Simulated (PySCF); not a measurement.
Al(H)(OH)2(MeCN) (C2H6AlNO2), SMILES CC#N.[OH][AlH][OH] (of its parts, which are bonded in the computed structure), neutral, multiplicity 1.

Geometry: PBE0-D3(BJ)/def2-SVP. The structure was generated by enumeration; whether it is a known compound was not checked. The values are those of a single conformer.

Calculation: PySCF with TDA-PBE0/def2-SVPD.

Vertical excitations. 

Task: List the lowest excited states. (Estimate from the structure and the level; the computed values follow.)

Result: 
```json
[
 {"state": "S1", "energy (eV)": "5.53", "λ (nm)": "224", "f": "0.016", "main pairs": "HOMO→LUMO 85 %, HOMO→LUMO+1 13 %"},
 {"state": "S2", "energy (eV)": "5.58", "λ (nm)": "222", "f": "0.022", "main pairs": "HOMO→LUMO+1 85 %"},
 {"state": "S3", "energy (eV)": "5.91", "λ (nm)": "210", "f": "0.008", "main pairs": "HOMO−1→LUMO 93 %"},
 {"state": "S4", "energy (eV)": "6.01", "λ (nm)": "206", "f": "0.019", "main pairs": "HOMO−1→LUMO+1 80 %, HOMO−2→LUMO 13 %"},
 {"state": "S5", "energy (eV)": "6.06", "λ (nm)": "205", "f": "0.021", "main pairs": "HOMO−2→LUMO 80 %"},
 {"state": "S6", "energy (eV)": "6.16", "λ (nm)": "201", "f": "0.025", "main pairs": "HOMO−2→LUMO+1 89 %"},
 {"state": "S7", "energy (eV)": "6.43", "λ (nm)": "193", "f": "0.011", "main pairs": "HOMO→LUMO+2 98 %"},
 {"state": "S8", "energy (eV)": "6.80", "λ (nm)": "182", "f": "0.004", "main pairs": "HOMO−1→LUMO+2 63 %, HOMO−3→LUMO 26 %"},
 {"state": "S9", "energy (eV)": "6.81", "λ (nm)": "182", "f": "0.016", "main pairs": "HOMO−3→LUMO 59 %, HOMO−1→LUMO+2 30 %"},
 {"state": "S10", "energy (eV)": "6.88", "λ (nm)": "180", "f": "0.027", "main pairs": "HOMO−3→LUMO+1 86 %"},
 {"state": "T1", "energy (eV)": "5.32", "λ (nm)": "233", "f": "0", "main pairs": "HOMO→LUMO 92 %"},
 {"state": "T2", "energy (eV)": "5.45", "λ (nm)": "228", "f": "0", "main pairs": "HOMO→LUMO+1 95 %"},
 {"state": "T3", "energy (eV)": "5.80", "λ (nm)": "214", "f": "0", "main pairs": "HOMO−1→LUMO 50 %, HOMO−1→LUMO+1 28 %"},
 {"state": "T4", "energy (eV)": "5.84", "λ (nm)": "212", "f": "0", "main pairs": "HOMO−1→LUMO+1 52 %, HOMO−1→LUMO 39 %"}
]
```
Triplets are in the Tamm–Dancoff approximation.
